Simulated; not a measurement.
Species: the gold ion Au+. Configuration: [Xe] 4f14 5d10.

All-electron calculation, Dirac Kohn-Sham, PBEsol, spin-unpolarised, spherical densities, point nucleus. Program: a radial shooting solver on a logarithmic mesh with Libxc functionals.

Energy parts (hartree):
part                       energy
total                 -19042.4658
kinetic                21883.7838
electron-nucleus      -47955.2218
Hartree                 7388.9368
exchange-correlation    -359.9645

Orbitals (lengths in bohr, moments of r in powers of bohr; <r^-3> diverges for s and p1/2; r(90%) holds 90 % of the orbital's charge):
orbital  occ.  eigenvalue (hartree)  <r^-3>      <r^2>       <r^4>  r(90%)
1s1/2       2             -2963.343       -  0.0003932   4.248e-07  0.0308
2s1/2       2             -522.6878       -   0.005938  0.00006189   0.110
2p1/2       2             -501.2081       -   0.004203  0.00003679  0.0967
2p3/2       4             -433.7765   20500   0.005391  0.00005701   0.108
3s1/2       2             -123.5835       -    0.03858    0.002252   0.270
3p1/2       2             -113.9369       -    0.03518    0.001965   0.262
3p3/2       4             -99.05820    4765    0.04161    0.002713   0.283
3d3/2       4             -83.05775   832.3    0.03191    0.001800   0.256
3d5/2       6             -79.85962   690.4    0.03366    0.001983   0.263
4s1/2       2             -27.05280       -     0.1872     0.05067   0.584
4p1/2       2             -22.94210       -     0.1910     0.05413   0.595
4p3/2       4             -19.37056    1147     0.2238     0.07416   0.644
4d3/2       4             -12.64990   179.6     0.2364     0.08881   0.675
4d5/2       6             -11.98488   145.6     0.2480     0.09773   0.691
4f5/2       6              -3.36394   30.27     0.2976      0.1826   0.796
4f7/2       8              -3.22386   28.75     0.3062      0.1938   0.807
5s1/2       2              -4.28767       -     0.9670       1.363    1.33
5p1/2       2              -2.95547       -      1.141       1.969    1.46
5p3/2       4              -2.34864   190.6      1.382       2.919    1.61
5d3/2       4              -0.60015   16.25      2.801       14.94    2.40
5d5/2       6              -0.54236   12.54      3.071       18.22    2.52
6s1/2       0              -0.48641       -      7.824       96.04    3.87
6p1/2       0              -0.27185       -      13.00       277.8    5.06
6p3/2       0              -0.23360   11.78      16.08       420.5    5.61

The highest occupied level is 5d5/2 at -14.758 eV. The density falls to 0.001 e/bohr^3 at r = 3.78 bohr.

The run behind this took 0.22 s of wall time on one thread (processor not recorded).
